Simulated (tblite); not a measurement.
Compound: 5-methyl-1-hexyne, C₇H₁₂.
Cartesian coordinates in Å at the GFN2-xTB level; atoms count from 1:
```xyz
19
C7H12 angstrom
C      3.058   -0.504    0.692
C      2.287    0.392    0.505
C      1.344    1.464    0.261
C      0.209    1.023   -0.671
C     -0.606   -0.161   -0.139
C     -1.587   -0.628   -1.213
C     -1.364    0.199    1.137
H      3.736   -1.286    0.860
H      0.938    1.807    1.217
H      1.879    2.303   -0.196
H      0.644    0.741   -1.633
H     -0.456    1.873   -0.840
H      0.087   -0.980    0.085
H     -2.289    0.168   -1.457
H     -1.059   -0.910   -2.121
H     -2.153   -1.489   -0.866
H     -1.982    1.082    0.978
H     -0.680    0.394    1.959
H     -2.014   -0.622    1.433
```

All values are computed: GFN2-xTB (tblite) harmonic vibrations without scaling, gas phase. Errors from tens to a few hundred cm⁻¹ against measured bands are possible. One conformer, not necessarily the lowest.

Harmonic wavenumbers (cm⁻¹): 34.6, 89.3, 166.1, 209.1, 234.4, 255.1, 309.6, 354.8, 392.4, 436.0, 517.7, 639.3, 669.4, 806.9, 863.2, 939.5, 950.0, 971.8, 984.8, 1006.5, 1085.9, 1120.5, 1141.3, 1179.6, 1196.8, 1240.0, 1301.0, 1317.4, 1342.3, 1362.2, 1409.8, 1422.5, 1454.1, 1483.9, 1498.6, 1504.6, 1507.1, 1517.3, 2296.6, 2935.1, 2939.5, 2960.2, 2968.9, 2978.4, 3020.0, 3025.4, 3028.7, 3033.9, 3038.5, 3044.9, 3397.3.

A = 4312, B = 1450, C = 1431 MHz; mass 96.094 u (most abundant isotopes); point group C1, symmetry number 1.

Question: Zero-point energy?

Answer: ½Σν̃ = 36791 cm⁻¹ = 440.12 kJ/mol.

Question: Entropy at 273.15 K, 1 bar (ideal gas, RRHO, classical rotation)?

Answer: Translation 163.97, rotation 115.96, vibration 92.80: S = 372.7 J/(mol K).

Question: And Cp and H(273.15 K) − H(0)?

Answer: Cp = 133.32 J/(mol K), of which vibrations give 100.06 (their classical limit is 51 R = 424.0); H(273.15 K) − H(0) = 22.63 kJ/mol without the zero-point energy, 13.54 from vibrations.

Question: Which modes carry the vibrational entropy at 273.15 K?

Answer: 34.6 cm⁻¹: 22.48; 89.3 cm⁻¹: 14.66; 166.1 cm⁻¹: 9.69; 209.1 cm⁻¹: 7.92; 234.4 cm⁻¹: 7.07; 255.1 cm⁻¹: 6.46 J/(mol K); the other 45 give 24.53 together.

Question: Blend soft modes into free rotors: weight 1/[1 + (100 cm⁻¹/ν̃)⁴] for the oscillator and the rest for a rotor with moment μB/(μ + B), μ = h/(8π²ν), B = 10⁻⁴⁴ kg m². What vibrational entropy results?

Answer: 84.93 J/(mol K) in place of 92.80, which changes −T·S at 273.15 K by +2.15 kJ/mol.

Question: What must be added to the electronic energy to get the Gibbs energy at 273.15 K and 1 bar?

Answer: ZPE + [H(273.15 K) − H(0)] − T·S = 440.12 + 22.63 − 101.81 = 360.94 kJ/mol.

Question: How do the functions run with temperature in this model?

Answer: 
```csv
T (K),S (J/(mol K)),Cp (J/(mol K)),H − H(0) (kJ/mol),G − H(0) (kJ/mol),ln q(vib)
50,235.3,49.1,2.02,-9.74,0.55
100,275.5,69.8,4.99,-22.57,1.49
298.15,384.8,142.9,26.08,-88.65,5.74
373.15,420.0,171.7,37.88,-118.84,7.39
500,476.7,216.5,62.58,-175.75,10.19
750,577.9,282.8,125.53,-307.86,15.66
1000,665.8,328.2,202.24,-463.57,20.90
```

q(vib) and H(0) count from the zero-point level.

Hindered rotation and anharmonicity are outside this model. Other conformers, if any are populated, would add a mixing term that is left out. The structure is chiral; the term R ln 2 for an equal mix with its mirror image is left out.

Timing: the GFN2-xTB harmonic vibrations run behind this (19 atoms in its input) took 0.39 s (wall time) on one thread of Intel Xeon 6975P-C. The host was shared with other jobs.
